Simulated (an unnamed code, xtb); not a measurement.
## C4H5BF2: 9 structures ranked

9 gas-phase structures of C4H5BF2, from a drawn sample of its isomers (lower ones may exist). Each was relaxed with GFN2-xTB; where two conformers were screened, the lower at r2SCAN-D4/def2-SVP is listed:

A. `FB(F)[C@@H]1[C@@H]2C[C@@H]21`, a singlet
B. `CC1=C[C@@H]1B(F)F`, a singlet
C. `C#C[C@H](C)B(F)F`, a singlet
D. `FB(F)CC1=CC1`, a singlet
E. `FB(F)[C@@H]1C=CC1`, a singlet
F. `C#CCCB(F)F`, a singlet
G. `FB(F)C1=CCC1`, a singlet
H. `FB(F)[C@]12C[C@H]1C2`, a singlet
I. `CC#CCB(F)F`, a singlet

Q: Estimate their order in r2SCAN-D4/def2-SVP energy at these geometries, lowest first.

A: Calculated order at r2SCAN-D4/def2-SVP: G (0.0), E (5.6), I (6.7), H (7.7), F (13.0), C (14.2), A (16.4), B (19.4), D (23.7) kcal/mol.

Energies above the lowest of each column, in kcal/mol; the last columns are at B3LYP/def2-SVP geometries and were run for some of them only (a dash: not run or not comparable):

```
structure  GFN2-xTB  HF/STO-3G  r2SCAN-D4/def2-SVP  B3LYP/def2-SVP  CCSD(T)/def2-SVP + ΔMP2/def2-TZVPP
        G       0.0        0.0                 0.0             0.0                                 0.0
        E       5.5        6.1                 5.6             6.0                                 4.4
        I       7.4        7.6                 6.7             3.5                                 3.6
        H       8.7       21.7                 7.7            11.5                                10.8
        F      14.4       15.7                13.0            10.3                                 7.5
        C      15.4       16.0                14.2            11.6                                   –
        A      18.2       29.6                16.4               –                                   –
        B      23.0       35.5                19.4               –                                   –
        D      29.5       36.0                23.7               –                                   –
```

Every level run on G puts it lowest or level with the lowest. CCSD(T)/def2-SVP + ΔMP2/def2-TZVPP orders those it was run on as G (0.0), I (3.6), E (4.4), F (7.5), H (10.8) kcal/mol. Less than 1 kcal/mol parts I and E, so the order within that pair means little. Flexible structures stand in one conformer each, not always the lowest. I keeps a small imaginary mode. Frequencies (GFN2-xTB) were run for E, F, G, H, I alone. ΔMP2 is the change of the MP2 energy from the smaller to the larger basis.

Over these structures GFN2-xTB departs from r2SCAN-D4/def2-SVP by 1.3 kcal/mol on average once a common shift is removed. The r2SCAN-D4/def2-SVP energy: about 1.9 s on a shared host (unnamed code, xtb 6.7.1).

Hardware for the timed runs behind this: 2 threads of Intel Xeon at 2.7 GHz. The machines were shared with other jobs. The unnamed code was a development build.
